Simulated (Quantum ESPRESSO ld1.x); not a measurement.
Neutral actinium, 89 electrons, occupied as [Rn] 6d1 7s1 7d1 (not the ground configuration). All-electron calculation, Dirac Kohn-Sham, LDA (Slater exchange, Perdew-Zunger correlation), spin-unpolarised, spherical densities, point nucleus; open shells are shared between the two j in proportion to 2j + 1. Program: ld1.x of Quantum ESPRESSO 7.5.

Unscreened Slater integrals over Kohn-Sham orbitals (hartree). Large and small components are both included. Empty in this configuration: 7p1/2.

integral             value
F0(7d5/2,7d5/2)   0.076570
F2(7d5/2,7d5/2)   0.042064
F4(7d5/2,7d5/2)   0.028376
F0(7d5/2,7d3/2)   0.077430
F2(7d5/2,7d3/2)   0.042414
G2(7d5/2,7d3/2)   0.042367
G4(7d5/2,7d3/2)   0.028540
F0(7d5/2,6d5/2)   0.097848
F2(7d5/2,6d5/2)   0.016895
F4(7d5/2,6d5/2)  0.0067402
G0(7d5/2,6d5/2)  0.0038621
G2(7d5/2,6d5/2)  0.0047431
G4(7d5/2,6d5/2)  0.0037767
F0(7d5/2,6d3/2)   0.098138
F2(7d5/2,6d3/2)   0.016153
G2(7d5/2,6d3/2)  0.0047671
G4(7d5/2,6d3/2)  0.0037462
F0(7d5/2,7p1/2)   0.094453
G3(7d5/2,7p1/2)  0.0084405
F0(7d3/2,7d3/2)   0.078337
F2(7d3/2,7d3/2)   0.042851
F0(7d3/2,6d5/2)    0.10002
F2(7d3/2,6d5/2)   0.017699
G2(7d3/2,6d5/2)  0.0046930
G4(7d3/2,6d5/2)  0.0037813
F0(7d3/2,6d3/2)    0.10032
F2(7d3/2,6d3/2)   0.016888
G0(7d3/2,6d3/2)  0.0037741
G2(7d3/2,6d3/2)  0.0046428
F0(7d3/2,7p1/2)   0.096569
G1(7d3/2,7p1/2)   0.014120
F0(6d5/2,6d5/2)    0.27454
F2(6d5/2,6d5/2)    0.14358
F4(6d5/2,6d5/2)   0.094754
F0(6d5/2,6d3/2)    0.28049
F2(6d5/2,6d3/2)    0.14655
G2(6d5/2,6d3/2)    0.14629
G4(6d5/2,6d3/2)   0.096608
F0(6d5/2,7p1/2)    0.20606
G3(6d5/2,7p1/2)   0.051847
F0(6d3/2,6d3/2)    0.28691
F2(6d3/2,6d3/2)    0.15020
F0(6d3/2,7p1/2)    0.20810
G1(6d3/2,7p1/2)   0.068068
F0(7p1/2,7p1/2)    0.17730

Run time: the calculation behind this needed 1 s of wall time on one thread of Intel Xeon at 2.6 GHz. The host was shared with other jobs.
